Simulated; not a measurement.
Job for 2,2-difluorooxete (C3H2F2O), SMILES FC1(F)C=CO1, PBE/def2-SVPD. Coordinates come from a B3LYP-D3(BJ)/def2-SVP optimisation.

Input:
```yaml
crystal:
  periodic: [false, false, false]
  atoms:
    - {symbol: F, position_ang: [-1.13801789, 0.02266190, 1.07673129]}
    - {symbol: C, position_ang: [-0.35308006, 0.06352304, -0.00000000]}
    - {symbol: F, position_ang: [-1.13801789, 0.02266189, -1.07673129]}
    - {symbol: C, position_ang: [0.81602282, 1.03037423, -0.00000000]}
    - {symbol: C, position_ang: [1.58134682, -0.06724798, -0.00000000]}
    - {symbol: O, position_ang: [0.58158361, -1.04015375, 0.00000000]}
    - {symbol: H, position_ang: [0.93299792, 2.10900124, -0.00000001]}
    - {symbol: H, position_ang: [2.63291772, -0.35558111, -0.00000000]}
basis:
  gaussian:
    orbitals: def2-SVPD
hamiltonian:
  xc: {name: PBE}
```

Program output:

```
WARN dft: RAYON_NUM_THREADS=1 ignored (pool sized by the plan → 1); use --threads N
Functional definition: PBE
integrals: 0.07 GiB planned
1190 factors; their error is unknown
mean field: 0.52 GiB planned
mean field evaluation 1: about -10598.0960 eV, gradient 5.5e1 eV
mean field evaluation 2: about -10589.8913 eV, gradient 8.5e1 eV
mean field evaluation 4: about -10604.0913 eV, gradient 6.9e0 eV
mean field evaluation 8: about -10604.1903 eV, gradient 4.7e-2 eV
mean field evaluation 16: about -10604.1062 eV, gradient 5.2e-5 eV
mean field -10604.10621278 eV, -389.6937155982 hartree, gradient 4.8e-5 eV, S^2 0.000000; 0 other end points of the search recorded, 0 dependent functions left out
reference -10604.10625607 eV, -389.6937171893 hartree; 23, 23 occupied and 122, 122 virtual orbitals, 1190 factors
Total energy: -10604.10625607 eV, -389.6937171893 hartree
```

The calculation finished and met its thresholds.
